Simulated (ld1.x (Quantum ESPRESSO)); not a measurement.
## Before and after: TM potential for astatine

```json
{"Element": "astatine", "Generator": "ld1.x (Quantum ESPRESSO) 7.5", "Type": "norm-conserving Troullier–Martins (Kleinman–Bylander form)", "Functional": "PBE", "Relativity": "fully relativistic", "Frozen core": "[Xe] 4f14 5d10", "Valence charge": "7", "Reference configuration": "6s2 6p4 (charge +1)", "Partial waves": "6p (bound): rc 1.80 bohr; 6d channel at 0.3 Ry: rc 1.65 bohr; 6s (bound): rc 1.40 bohr", "Local potential": "the s channel", "Core correction": "none"}
```

Open shells are filled in proportion to 2j + 1 (rel_dist='average').

All-electron outer shells of the reference configuration (PBE, scalar-relativistic, ld1.x):

```tsv
shell	level (eV)	outermost node (bohr)	outermost maximum (bohr)
6s	-27.87	0.93	1.70
6p	-14.47	1.07	2.13
```

Change: wave 6p (bound): rc 1.80 bohr becomes 6p (bound): rc 1.66 bohr.

Cutoffs: the cutoffs (Ry, on a coarse ladder) from which the occupation-weighted sum of valence levels, in a spherical-Bessel basis at the reference potential, stays within 10 and 1 mRy of its value at 400 Ry; they do not see the model core or the augmentation charge, which bear on the density cutoff. Errors are all-electron minus pseudo energies relative to the spin-unpolarised reference configuration.

How do hardness, ghosts and transferability respond?

The potential gets harder (70 Ry and 180 Ry → 100 Ry and 180 Ry); the bound ghosts move from d to d, p; of the 7 tests that both files solve, the error grows in 3 and shrinks in 3 by more than 15 % and 0.3 meV (median size 3.8 → 1.0 meV). A smaller radius makes the pseudo-wave follow the all-electron one further in, where it bends more sharply, so more plane waves are needed.

| quantity | base | changed |
| --- | --- | --- |
| cutoff, loose | 70 Ry | 100 Ry |
| cutoff, tight | 180 Ry | 180 Ry |
| loose cutoff by channel (10 mRy a level) | p 30 Ry, s 45 Ry | p 45 Ry, s 45 Ry |
| bound ghosts | d3/2, d5/2 | p3/2, p1/2, d3/2, d5/2 |
| error for 6s2 6p5, meV [ΔE -10.70 eV] | +0.7 | +0.4 |
| error for 6s2 6p3, meV [ΔE 18.93 eV] | -0.1 | -0.7 |
| error for 6s2 6p2, meV [ΔE 46.83 eV] | +3.8 | -0.7 |
| error for 6s2 6p5.3, meV [ΔE -12.44 eV] | +1.4 | +1.0 |
| error for 6s1 6p6, meV [ΔE 1.81 eV] | +29 | +34 |
| error for 6s1 6p5, meV [ΔE 13.18 eV] | +23 | +29 |
| error for 6s2 6p1, meV [ΔE 84.25 eV] | +42 | +25 |

 A true bound ghost makes a file unfit for plane-wave use even where its test errors are small: the radial tests pick states by their node count and pass the ghost by.

Two timed runs behind this needed 2.2 s of wall time each, on one thread (processor not recorded).
